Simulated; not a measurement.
The numbers below are computed, except where a source is named.
Rn II, 85 electrons, occupied as [Hg] 6p5.

Code: a radial shooting solver on a logarithmic mesh with Libxc functionals. Model: Dirac Kohn-Sham, PBEsol, spin-unpolarised, spherical densities, point nucleus; open shells are shared between the two j in proportion to 2j + 1.

Energy parts (eV):
part                       energy
total                  -642591.54
kinetic                 762755.91
electron-nucleus      -1637938.95
Hartree                 243964.64
exchange-correlation    -11373.14

Orbitals (lengths in bohr, moments of r in powers of bohr; <r^-3> diverges for s and p1/2; r(max) is where P^2 peaks):
| orbital | occ. | eigenvalue (eV) | <r^-3> | r(max) | <r> | <r^4> | small-component weight |
|---|---|---|---|---|---|---|---|
| 1s1/2 | 2 | -98432.20 | - | 0.009116 | 0.01503 | 2.781e-07 | 1.09e-01 |
| 2s1/2 | 2 | -17914.00 | - | 0.05363 | 0.06250 | 0.00003902 | 2.54e-02 |
| 2p1/2 | 2 | -17232.71 | - | 0.03889 | 0.05103 | 0.00002276 | 2.55e-02 |
| 2p3/2 | 4 | -14482.43 | 27690 | 0.04708 | 0.06046 | 0.00003893 | 2.21e-02 |
| 3s1/2 | 2 | -4399.352 | - | 0.1510 | 0.1625 | 0.001399 | 8.61e-03 |
| 3p1/2 | 2 | -4091.144 | - | 0.1404 | 0.1533 | 0.001202 | 8.56e-03 |
| 3p3/2 | 4 | -3469.128 | 6670 | 0.1568 | 0.1704 | 0.001781 | 7.56e-03 |
| 3d3/2 | 4 | -2970.272 | 1178 | 0.1212 | 0.1475 | 0.001150 | 7.45e-03 |
| 3d5/2 | 6 | -2840.068 | 940.2 | 0.1257 | 0.1527 | 0.001291 | 7.20e-03 |
| 4s1/2 | 2 | -1055.318 | - | 0.3380 | 0.3565 | 0.02967 | 3.03e-03 |
| 4p1/2 | 2 | -919.6908 | - | 0.3348 | 0.3563 | 0.03084 | 2.93e-03 |
| 4p3/2 | 4 | -763.2416 | 1689 | 0.3675 | 0.3917 | 0.04460 | 2.55e-03 |
| 4d3/2 | 4 | -544.2057 | 274.6 | 0.3570 | 0.3925 | 0.04933 | 2.34e-03 |
| 4d5/2 | 6 | -515.0705 | 213.7 | 0.3667 | 0.4035 | 0.05487 | 2.25e-03 |
| 4f5/2 | 6 | -229.0542 | 49.66 | 0.3185 | 0.4044 | 0.07016 | 1.90e-03 |
| 4f7/2 | 8 | -222.0129 | 46.83 | 0.3229 | 0.4102 | 0.07412 | 1.86e-03 |
| 5s1/2 | 2 | -210.1526 | - | 0.7205 | 0.7693 | 0.6229 | 8.85e-04 |
| 5p1/2 | 2 | -161.0133 | - | 0.7487 | 0.8112 | 0.7959 | 7.95e-04 |
| 5p3/2 | 4 | -128.2157 | 350.7 | 0.8228 | 0.8956 | 1.187 | 6.70e-04 |
| 5d3/2 | 4 | -57.9560 | 42.71 | 0.9208 | 1.057 | 2.595 | 4.83e-04 |
| 5d5/2 | 6 | -53.5209 | 32.60 | 0.9478 | 1.092 | 2.970 | 4.55e-04 |
| 6s1/2 | 2 | -30.6794 | - | 1.641 | 1.839 | 21.28 | 1.74e-04 |
| 6p1/2 | 1.66667 | -18.8980 | - | 1.858 | 2.147 | 41.96 | 1.25e-04 |
| 6p3/2 | 3.33333 | -14.9090 | 40.87 | 2.094 | 2.431 | 69.49 | 9.69e-05 |

The highest occupied level is 6p3/2 at -14.909 eV. Summed over all electrons, <r^2> = 64.72 bohr^2, which gives a Langevin (diamagnetic) susceptibility term of -51.3 x 10^-6 cm^3/mol. For comparison, the ionisation energy in NIST's Atomic Spectra Database is 19.0 eV (theoretical). In exact Kohn-Sham theory the highest level is minus the ionisation energy, but local and semilocal functionals leave it too shallow, through self-interaction and a potential that decays too fast; potentials with the right tail come closer. The density falls to 0.001 e/bohr^3 at r = 4.27 bohr.

Beside tabulated values, note that spin-unpolarised runs miss the spin-polarisation part of the exchange energy of open shells.

The run behind this took 0.18 s of wall time on one thread (processor not recorded).
